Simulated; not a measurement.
The numbers below are computed, except where a source is named.
Polarisability of the berkelium ion Bk3+, [Rn] 5f8, at imaginary frequency. Code: a radial shooting solver on a logarithmic mesh with Libxc functionals. Model: scalar-relativistic Kohn-Sham, LDA (Slater exchange, VWN5 correlation), spin-unpolarised, spherical densities, finite nucleus; Fermi nuclear charge, rms radius 5.82 fm (estimated from 0.836 A^(1/3) + 0.57 fm). Response by self-consistent Sternheimer equations with the Hartree and adiabatic LDA kernel, the relativistic mass of each level held fixed and spin-orbit coupling left out.

w (hartree)  alpha1(iw) (bohr^3)
0.00266                    8.162
0.0143                     8.159
0.0360                     8.140
0.0697                     8.081
0.118                      7.941
0.186                      7.671
0.280                      7.233
0.413                      6.623
0.605                      5.834
0.892                      4.828
1.35                       3.611
2.12                       2.335
3.59                       1.242
6.94                      0.4875
17.5                      0.1112

Static values: alpha1 = 8.163 bohr^3 (1.210 angstrom^3; uncoupled 17.99). C6 = 58.23, triple-dipole C9 = 316.9 atomic units. One-pole (London) frequency 4 C6 / (3 alpha1^2) = 1.165 hartree, against 1.179 for minus the highest occupied eigenvalue.

Run time: the run behind this took 1.1 s of wall time on one thread (processor not recorded).
